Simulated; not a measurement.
All-electron atom: Ca I in [Ar] 4s2 (the NIST ground configuration). All-electron calculation, scalar-relativistic Kohn-Sham, SOGGA, spin-polarised, spherical densities, finite nucleus; Fermi nuclear charge, rms radius 3.4776 fm. Program: a radial shooting solver on a logarithmic mesh with Libxc functionals.

Normalised radial functions P(r) = r R(r), r in bohr:

r              3s       4s      3d
0.006497   0.1058   0.0283  0.0000
0.008528   0.1327   0.0356  0.0000
0.01119    0.1642   0.0440  0.0000
0.01469    0.1993   0.0534  0.0001
0.01929    0.2358   0.0631  0.0002
0.02531    0.2689   0.0720  0.0004
0.03323    0.2912   0.0779  0.0009
0.04361    0.2910   0.0778  0.0019
0.05725    0.2540   0.0678  0.0040
0.07514    0.1654   0.0439  0.0080
0.09863    0.0176   0.0041  0.0159
0.1295    -0.1791  -0.0486  0.0303
0.1699    -0.3835  -0.1031  0.0555
0.2248    -0.5214  -0.1387  0.0982
0.2951    -0.4895  -0.1269  0.1615
0.3874    -0.2332  -0.0532  0.2486
0.5084     0.2126   0.0700  0.3555
0.6674     0.6934   0.1921  0.4690
0.876      0.9978   0.2391  0.5669
1.15       0.9890   0.1559  0.6205
1.509      0.7205  -0.0466  0.6138
1.981      0.3844  -0.2895  0.5523
2.6        0.1454  -0.4773  0.4608
3.413      0.0372  -0.5505  0.3654
4.48       0.0058  -0.4792  0.2637
5.88       0.0005  -0.3063  0.1607
7.718      0.0000  -0.1433  0.0811
10.13      0.0000  -0.0463  0.0319
13.3       0.0000  -0.0094  0.0091

3s: eigenvalue -46.911 eV, 2 radial nodes at r = 0.101, 0.451 bohr, <r> = 1.16 bohr, 90 % of the charge inside 1.74 bohr. 4s: eigenvalue -3.695 eV, 3 radial nodes at r = 0.101, 0.439, 1.43 bohr, <r> = 4.03 bohr, 90 % of the charge inside 6.02 bohr. 3d (empty): eigenvalue -1.869 eV, 0 radial nodes, <r> = 2.38 bohr, 90 % of the charge inside 4.44 bohr.

The calculation behind this took 0.2 s of wall time on one thread (processor not recorded).
